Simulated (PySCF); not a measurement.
C₂H₆AlNO₂, neutral, multiplicity 1.

```xyz
12

Al    -0.1421     0.3538    -1.2740
H     -1.1318    -0.6513    -2.0164
O      1.5652     0.2458    -1.5463
H      1.9049     0.0209    -2.4135
O     -0.8155     1.9074    -0.9410
H     -0.2458     2.6409    -0.7043
C     -0.2719    -1.5857     2.9455
C     -0.1985    -0.9650     1.6418
N     -0.1402    -0.4708     0.6045
H     -0.6307    -0.8556     3.6849
H      0.7243    -1.9432     3.2428
H     -0.9667    -2.4370     2.9118
```
Charge 0, spin multiplicity 1.

The structure is a stationary point at PBE0-D3(BJ)/def2-SVP. The structure was generated by enumeration; whether it is a known compound was not checked. Other conformers were not sampled.

These are PBE/pcSseg-1 (PySCF) values and carry that method's errors. Non-relativistic, no solvent.

Computed absolute GIAO shielding of each atom: isotropic value and principal components (ppm):
```json
[
 {"atom": "Al1", "σ(iso)": "461.0", "σ11": "391.4", "σ22": "494.0", "σ33": "497.5", "span": "106.1"},
 {"atom": "H2", "σ(iso)": "27.5", "σ11": "24.5", "σ22": "25.2", "σ33": "32.8", "span": "8.3"},
 {"atom": "O3", "σ(iso)": "295.5", "σ11": "246.8", "σ22": "305.3", "σ33": "334.4", "span": "87.7"},
 {"atom": "H4", "σ(iso)": "30.7", "σ11": "24.1", "σ22": "24.7", "σ33": "43.2", "span": "19.1"},
 {"atom": "O5", "σ(iso)": "295.8", "σ11": "253.6", "σ22": "304.1", "σ33": "329.5", "span": "75.9"},
 {"atom": "H6", "σ(iso)": "30.7", "σ11": "23.9", "σ22": "25.2", "σ33": "42.9", "span": "19.0"},
 {"atom": "C7", "σ(iso)": "179.4", "σ11": "170.5", "σ22": "170.6", "σ33": "197.1", "span": "26.6"},
 {"atom": "C8", "σ(iso)": "63.5", "σ11": "-38.4", "σ22": "-35.6", "σ33": "264.3", "span": "302.7"},
 {"atom": "N9", "σ(iso)": "21.4", "σ11": "-129.6", "σ22": "-125.5", "σ33": "319.3", "span": "448.9"},
 {"atom": "H10", "σ(iso)": "29.0", "σ11": "24.4", "σ22": "27.1", "σ33": "35.7", "span": "11.3"},
 {"atom": "H11", "σ(iso)": "29.0", "σ11": "24.4", "σ22": "27.1", "σ33": "35.7", "span": "11.3"},
 {"atom": "H12", "σ(iso)": "29.0", "σ11": "24.4", "σ22": "27.0", "σ33": "35.7", "span": "11.3"}
]
```
